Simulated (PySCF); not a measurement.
C4H8FNSi2.
Atom-mapped SMILES: `[N:1]#[C:2][C@@H:3]1[CH2:4][SiH2:5][SiH2:6][C@@H:7]1[F:8]` (hydrogens: H9 on C3; H10, H11 on C4; H12, H13 on Si5; H14, H15 on Si6; H16 on C7)

Cartesian coordinates in Å at the PBE0-D3(BJ)/def2-SVP level; atoms count from 1:
```xyz
16
C4H8FNSi2 angstrom
N      2.5039   -2.5878    0.2137
C      1.6949   -1.7653    0.3049
C      0.6675   -0.7296    0.4191
C     -0.6403   -1.1433   -0.2865
Si    -1.9038    0.2831   -0.1445
Si    -0.2452    1.9161    0.1225
C      1.1725    0.6211   -0.1118
F      1.4071    0.4905   -1.4702
H      0.4780   -0.5961    1.5015
H     -0.4225   -1.3075   -1.3536
H     -1.0244   -2.0904    0.1200
H     -2.7699    0.1276    1.0638
H     -2.7607    0.3960   -1.3602
H     -0.1242    3.0016   -0.8900
H     -0.1754    2.4844    1.5043
H      2.1223    0.8963    0.3764
```

Computed with PySCF at wB97X-D/def2-SVPD, non-relativistic, on one gas-phase PBE0-D3(BJ)/def2-SVP geometry that isn't relaxed in the solvent. The solvent is an IEF-PCM continuum (Bondi radii, 1.10 Å for H, scaled by 1.2), and excitations are vertical TDDFT with non-equilibrium linear response and a frozen core. Specific hydrogen bonds and non-electrostatic terms are outside this model.

Gas-phase singlets (H = HOMO, L = LUMO):

| state | E (eV) | λ (nm) | f | leading configurations |
| --- | --- | --- | --- | --- |
| S1 | 6.623 | 187 | 0.022 | H→L+1 52%, H→L 42% |
| S2 | 6.750 | 184 | 0.061 | H→L 48%, H→L+1 42% |
| S3 | 7.521 | 165 | 0.007 | H-1→L 28%, H-1→L+1 17%, H-1→L+5 9% |
| S4 | 7.613 | 163 | 0.228 | H→L+2 81% |
| S5 | 7.737 | 160 | 0.024 | H-1→L 28%, H-2→L+4 16%, H→L+3 10% |

Q: How does the list change in chloroform (ε = 4.711)?

A: 
| state | E (eV) | λ (nm) | f | leading configurations | change by rank (eV) |
| --- | --- | --- | --- | --- | --- |
| S1 | 6.623 | 187 | 0.030 | H→L+1 58%, H→L 35% | 0.000 |
| S2 | 6.727 | 184 | 0.094 | H→L 55%, H→L+1 34% | -0.023 |
| S3 | 7.537 | 165 | 0.397 | H→L+2 83% | +0.016 |
| S4 | 7.601 | 163 | 0.031 | H-1→L 28%, H-1→L+1 14% | -0.012 |
| S5 | 7.751 | 160 | 0.040 | H→L+3 24%, H-1→L+1 23%, H-1→L 18% | +0.014 |

Q: How does the list change in dimethylsulfoxide (ε = 46.83)?

A: 
```
state  E (eV)  λ (nm)      f              leading configurations  change by rank (eV)
   S1   6.630     187  0.027                  H→L+1 66%, H→L 25%               +0.007
   S2   6.728     184  0.100                  H→L 64%, H→L+1 25%               -0.022
   S3   7.531     165  0.416                           H→L+2 84%               +0.010
   S4   7.623     163  0.018  H-1→L 28%, H-1→L+1 15%, H-4→L+5 8%               +0.010
   S5   7.743     160  0.049   H→L+3 33%, H-1→L+1 20%, H-1→L 16%               +0.006
```

Q: How do the frontier levels move from gas to dimethylsulfoxide?

A: 
| orbital | gas (eV) | solvent (eV) | change (eV) | Löwdin shares, gas | Löwdin shares, solvent |
| --- | --- | --- | --- | --- | --- |
| LUMO+2 | 1.57 | 1.94 | +0.37 | Si5 28 %, Si6 22 %, H13 8 %, H12 7 % | Si5 24 %, Si6 18 %, N1 9 %, C2 8 % |
| LUMO+1 | 1.33 | 1.71 | +0.38 | Si6 27 %, Si5 24 %, H15 8 %, H12 6 % | Si6 25 %, Si5 22 %, H15 8 %, C7 6 % |
| LUMO | 1.11 | 1.54 | +0.43 | Si6 25 %, Si5 21 %, C4 6 %, C3 6 % | Si6 23 %, Si5 19 %, C2 7 %, C4 6 % |
| HOMO | -10.06 | -9.65 | +0.41 | Si6 30 %, Si5 27 %, C7 13 %, C4 8 % | Si6 30 %, Si5 29 %, C7 11 %, C4 9 % |
| HOMO-1 | -10.85 | -10.64 | +0.21 | N1 18 %, C7 14 %, Si6 13 %, C2 12 % | C7 18 %, Si6 16 %, F8 13 %, C4 12 % |
| HOMO-2 | -11.27 | -11.17 | +0.10 | N1 32 %, C2 23 %, C4 9 %, C3 8 % | Si5 19 %, C4 17 %, N1 12 %, H13 10 % |
| HOMO-3 | -11.61 | -11.31 | +0.30 | N1 21 %, C2 16 %, F8 12 %, C7 9 % | Si5 25 %, H12 20 %, Si6 12 %, H13 10 % |

The HOMO–LUMO gap goes from 11.17 to 11.19 eV. Rows go by rank; for HOMO-3, HOMO-2, HOMO-1, LUMO+1 and LUMO+2 the atom shares or the degeneracy differ between the runs, so the row needn't follow one orbital.

On one thread of an Intel Xeon Platinum 8488C (shared host), this took 47 s wall and 1.2 GiB of memory at its peak. This is the whole response run at wB97X-D/def2-SVPD in dimethylsulfoxide, SCF included.
